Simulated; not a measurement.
Ionisation ladder of rhodium, from Rh to Rh9+. Each ion is in the ground configuration listed by NIST, and IE = E(next ion) - E(this ion). Calculated with a radial shooting solver on a logarithmic mesh with Libxc functionals: Dirac Kohn-Sham, BLYP, spin-unpolarised, spherical densities, point nucleus; open shells fill j = l - 1/2 first.

Rh: configuration [Kr] 4d8 5s1; E (hartree) -4785.60262; IE, Delta-SCF (eV) 7.541; <r> HOMO (bohr) 3.31; IE, NIST (eV) 7.459; kind exp.; error (eV) +0.082
Rh+: configuration [Kr] 4d8; E (hartree) -4785.32549; IE, Delta-SCF (eV) 19.226; <r> HOMO (bohr) 1.56; IE, NIST (eV) 18.080; kind semi-emp.; error (eV) +1.146
Rh2+: configuration [Kr] 4d7; E (hartree) -4784.61896; IE, Delta-SCF (eV) 32.145; <r> HOMO (bohr) 1.46; IE, NIST (eV) 31.060; kind semi-emp.; error (eV) +1.085
Rh3+: configuration [Kr] 4d6; E (hartree) -4783.43765; IE, Delta-SCF (eV) 46.516; <r> HOMO (bohr) 1.38; IE, NIST (eV) 42; kind theory; error (eV) +4.516
Rh4+: configuration [Kr] 4d5; E (hartree) -4781.72820; IE, Delta-SCF (eV) 62.106; <r> HOMO (bohr) 1.32; IE, NIST (eV) 63; kind theory; error (eV) -0.894
Rh5+: configuration [Kr] 4d4; E (hartree) -4779.44585; IE, Delta-SCF (eV) 79.396; <r> HOMO (bohr) 1.25; IE, NIST (eV) 80; kind theory; error (eV) -0.604
Rh6+: configuration [Kr] 4d3; E (hartree) -4776.52810; IE, Delta-SCF (eV) 97.112; <r> HOMO (bohr) 1.21; IE, NIST (eV) 97; kind theory; error (eV) +0.112
Rh7+: configuration [Kr] 4d2; E (hartree) -4772.95932; IE, Delta-SCF (eV) 115.71; <r> HOMO (bohr) 1.17; IE, NIST (eV) 115; kind theory; error (eV) +0.6
Rh8+: configuration [Kr] 4d1; E (hartree) -4768.70697; IE, Delta-SCF (eV) 135.14; <r> HOMO (bohr) 1.14; IE, NIST (eV) 135; kind theory; error (eV) +0.1
Rh9+: configuration [Kr]; E (hartree) -4763.74071; IE, Delta-SCF (eV) 207.47; <r> HOMO (bohr) 0.988; IE, NIST (eV) 207.51; kind semi-emp.; error (eV) 0.0

Reference values: NIST Atomic Spectra Database (exp. = measured, semi-emp. = semi-empirical, theory = theoretical value adopted there). The ionisation energy per charge of the ion left behind rises most, in proportion, at Rh9+ ([Kr]), from 15.015 to 20.747 eV. Against the entries that are not theoretical the mean signed error is +2.7 % and the largest +6.3 %. Spin polarisation and multiplet splitting are left out, so open shells lie too high by an amount that depends on their filling.

Beside tabulated values, note that spin-unpolarised runs miss the spin-polarisation part of the exchange energy of open shells.

Time and hardware: 11 timed runs behind this took 0.13 to 5.6 s of wall time each (median 0.15 s), on one thread (processor not recorded).
